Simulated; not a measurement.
# Molecular dynamics of H$_{11}$C$_{4}$F$_{3}$

Input file:

```yaml
accuracy: low
crystal:
  lattice:
    - [8.3644, 0.0, 0.0]
    - [0.0, 8.3644, 0.0]
    - [0.0, 0.0, 8.3644]
  atoms:
    - { symbol: C, position: [0.45535616, 0.88265947, 0.24522441] }
    - { symbol: C, position: [0.58548581, 0.8712168, 0.15360275] }
    - { symbol: H, position: [0.46207456, 0.92664086, 0.36786484] }
    - { symbol: H, position: [0.33623126, 0.85246752, 0.20033736] }
    - { symbol: H, position: [0.70333853, 0.90966759, 0.19659991] }
    - { symbol: H, position: [0.57914925, 0.83067563, 0.0298234] }
    - { symbol: C, position: [0.8422742, 0.5636652, 0.93693059] }
    - { symbol: C, position: [0.90988286, 0.41957575, 0.92417365] }
    - { symbol: H, position: [0.71992582, 0.57680465, 0.98091765] }
    - { symbol: H, position: [0.90468897, 0.6720407, 0.89912682] }
    - { symbol: H, position: [0.8461735, 0.31108546, 0.95882665] }
    - { symbol: H, position: [1.03113469, 0.40483561, 0.87820239] }
    - { symbol: C, position: [0.56233711, 0.3756027, 0.61648935] }
    - { symbol: C, position: [0.50227289, 0.23475909, 0.5707663] }
    - { symbol: H, position: [0.48874829, 0.48314996, 0.62212999] }
    - { symbol: H, position: [0.68746205, 0.38945353, 0.65075589] }
    - { symbol: H, position: [0.37709792, 0.22113514, 0.53649978] }
    - { symbol: H, position: [0.57654988, 0.12765846, 0.56413253] }
    - { symbol: C, position: [0.26332694, 0.69925492, 0.81209807] }
    - { symbol: C, position: [0.22395744, 0.6879805, 0.65802163] }
    - { symbol: H, position: [0.28454218, 0.81466685, 0.86905164] }
    - { symbol: H, position: [0.27416809, 0.59353499, 0.88790546] }
    - { symbol: H, position: [0.21278464, 0.79348789, 0.58207409] }
    - { symbol: H, position: [0.20051963, 0.57303364, 0.60083261] }
    - { symbol: F, position: [0.95789649, 0.6317303, 0.29842075] }
    - { symbol: H, position: [0.90120049, 0.69791965, 0.22548252] }
    - { symbol: F, position: [0.53192232, 0.21912312, 0.93980103] }
    - { symbol: H, position: [0.52131419, 0.24674974, 0.83004347] }
    - { symbol: F, position: [0.06695187, 0.00372727, 1.01857726] }
    - { symbol: H, position: [0.00601093, 0.01087236, 0.92181024] }
    - { symbol: F, position: [0.99085294, 0.19165034, 0.53380982] }
    - { symbol: H, position: [0.93105287, 0.25177418, 0.45372078] }
    - { symbol: F, position: [0.8490143, 0.34616089, 0.32479187] }
    - { symbol: H, position: [0.89166877, 0.45145611, 0.30407005] }
    - { symbol: F, position: [0.89273371, 1.01614463, 0.75963184] }
    - { symbol: H, position: [0.92470185, 1.08667397, 0.67369691] }
basis:
  ecutwfc: 420.0
kpoints:
  mp_grid: { grid: [1, 1, 1] }
hamiltonian:
  xc: pbe
  dispersion: d3bj
scf:
  occupations: { method: fermi_dirac, width: 0.02 }
  lower_state_search: "off"
md:
  timestep: 0.5
  n_steps: 200
  ensemble: nvt_langevin
  temperature: 350.0
  initial_velocities: maxwell_boltzmann
  seed: 158157
  friction: 0.02
```

Launched with:

```bash
$ dft run input.yaml --threads 1 --pin off --max-ram 3072MiB --backend cpu --events-out ev --progress --plain --runs-dir out
```

It starts from a partly relaxed structure (largest force component 0.30 eV/Å).

Output, in part (step lines):

```
md step     0: t =     0.00 fs  T =   340.3 K  F+E_penalty+E_count = -7209.48328789 eV  E_kin = 1.583435 eV  (9 SCF iters)
md step     1: t =     0.50 fs  T =   319.6 K  F+E_penalty+E_count = -7209.44285546 eV  E_kin = 1.487085 eV  (8 SCF iters)
md step     2: t =     1.00 fs  T =   301.0 K  F+E_penalty+E_count = -7209.33768063 eV  E_kin = 1.400451 eV  (8 SCF iters)
md step     3: t =     1.50 fs  T =   265.4 K  F+E_penalty+E_count = -7209.19774529 eV  E_kin = 1.234795 eV  (7 SCF iters)
md step     4: t =     2.00 fs  T =   239.1 K  F+E_penalty+E_count = -7209.06320453 eV  E_kin = 1.112666 eV  (7 SCF iters)
md step     5: t =     2.50 fs  T =   229.2 K  F+E_penalty+E_count = -7208.97052645 eV  E_kin = 1.066406 eV  (6 SCF iters)
md step     6: t =     3.00 fs  T =   223.6 K  F+E_penalty+E_count = -7208.94018126 eV  E_kin = 1.040703 eV  (5 SCF iters)
md step     7: t =     3.50 fs  T =   229.2 K  F+E_penalty+E_count = -7208.96975288 eV  E_kin = 1.066458 eV  (5 SCF iters)
[... lines left out ...]
```

The steps, from the saved trajectory:

```tsv
time (fs)	T (K)	potential energy less start (eV)
0.0	340	0.000
3.0	224	0.543
6.0	230	0.556
9.0	238	0.560
12.0	238	0.659
15.0	253	0.626
18.0	274	0.617
21.0	287	0.638
24.0	272	0.669
27.0	257	0.804
30.0	229	1.112
33.0	327	0.834
36.0	294	0.889
39.0	293	0.898
42.0	293	0.955
45.0	325	0.936
48.0	322	1.035
51.0	375	0.909
54.0	285	1.244
57.0	302	1.206
60.0	391	0.782
63.0	319	1.097
66.0	283	1.224
69.0	365	0.875
72.0	372	0.998
75.0	316	1.333
78.0	343	1.160
81.0	348	0.998
84.0	361	0.936
87.0	316	1.061
90.0	385	0.820
93.0	342	1.121
96.0	309	1.194
99.0	332	1.014
```

All steps were run. A run of 0.1 ps of so small a system gives no equilibrium averages. Limits of this set-up: coarse k mesh, low accuracy level.

Mean squared displacements from the first frame to the last, about the centre of mass: C 0.32 Å², H 0.53 Å², F 0.07 Å².

Last frame:

```xyz
36
Lattice="8.3644 0.0000 0.0000 0.0000 8.3644 0.0000 0.0000 0.0000 8.3644" Properties=species:S:1:pos:R:3
C 4.295 7.667 1.259
C 5.307 7.056 0.622
H 4.310 8.088 2.273
H 3.353 7.959 0.695
H 6.179 6.686 1.150
H 5.184 6.654 -0.393
C 6.742 4.578 8.013
C 7.730 3.630 8.173
H 5.804 4.417 8.503
H 6.943 5.420 7.380
H 7.667 2.692 8.690
H 8.756 3.816 7.689
C 4.663 3.089 4.964
C 3.995 1.992 4.608
H 4.398 4.099 4.720
H 5.662 2.923 5.469
H 3.092 2.062 3.983
H 4.186 0.995 4.932
C 2.007 6.040 7.259
C 2.084 5.783 5.924
H 1.794 7.011 7.527
H 2.203 5.295 8.037
H 1.870 6.628 5.290
H 2.482 4.890 5.519
F 7.914 4.892 2.464
H 7.851 4.740 1.433
F 4.399 2.096 7.916
H 4.394 2.366 7.012
F 0.331 -0.052 8.374
H -0.309 0.057 7.676
F 8.440 1.727 4.507
H 7.856 1.907 3.757
F 7.126 2.658 2.754
H 7.200 3.609 2.713
F 7.313 8.563 6.415
H 7.613 9.174 5.738
```

The run took 7 min on 1 thread of Intel(R) Xeon(R) Platinum 8488C (Sapphire Rapids), on a shared host, peak memory 0.6 GiB.
